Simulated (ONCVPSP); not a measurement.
## PBE ONCV dataset for Dy, scalar-relativistic all-electron reference.

```json
{
 "Element": "Dy (Z = 66)",
 "Generator": "ONCVPSP 4.0.1",
 "Type": "optimised norm-conserving Vanderbilt (ONCV)",
 "Functional": "PBE",
 "Relativity": "scalar-relativistic",
 "Frozen core": "[Kr] 4d10 4f9",
 "Valence charge": "11",
 "Reference configuration": "5s2 5p6 5d1 (charge +2)",
 "Partial waves": "5s: rc 1.75 bohr, ncon 4, nbas 7, qcut 7.6 1/bohr, 2 projectors, debl 2.1 Ha; 5p: rc 2.30 bohr, ncon 3, nbas 6, qcut 5.8 1/bohr, 1 projector; 5d: rc 2.55 bohr, ncon 4, nbas 9, qcut 6.3 1/bohr, 3 projectors, debl 3.4 Ha",
 "Local potential": "polynomial inside 1.45 bohr (lpopt 5, dvloc0 4 Ha)",
 "Core correction": "Teter function, fcfact 2.25, rcfact 1.55"
}
```

Problem. Does this generation succeed?

Solution. No. ONCVPSP 4.0.1 stopped with "ERROR pspot: first pseudo wave function has node, program will stop": the optimised pseudo-wave of the first projector has a node, so the radial equation cannot be inverted for a potential. It happened in the s channel.

Cost: the ONCVPSP run behind this lasted 0.22 s of wall time on one thread (processor not recorded).
